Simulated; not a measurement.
Initial-state core-level shifts of the radium ion Ra+ when its valence configuration changes from [Rn] 7s1. All-electron calculation, Dirac Kohn-Sham, LDA (Slater exchange, Perdew-Wang correlation), spin-unpolarised, spherical densities, point nucleus; open shells fill j = l - 1/2 first. Program: a radial shooting solver on a logarithmic mesh with Libxc functionals. Shifts are changes of the shell-averaged eigenvalues in eV (positive: less bound).

\begin{tabular}{lrrrr}
valence & 1s & 3s & 3p & 4s \\ \hline
5f0.5 7s0.5 & +0.686 & +0.803 & +0.803 & +0.803 \\
7p1 & -0.991 & -0.998 & -0.998 & -0.998 \\
6d1 & +1.081 & +1.129 & +1.128 & +1.124 \\
5f1 & +0.808 & +1.008 & +1.007 & +1.009 \\
7s0.5 7p0.5 & -0.500 & -0.503 & -0.503 & -0.503 \\
\end{tabular}

Timing: 6 timed runs behind this needed 0.26 to 0.33 s of wall time each (median 0.29 s), on one thread (processor not recorded).
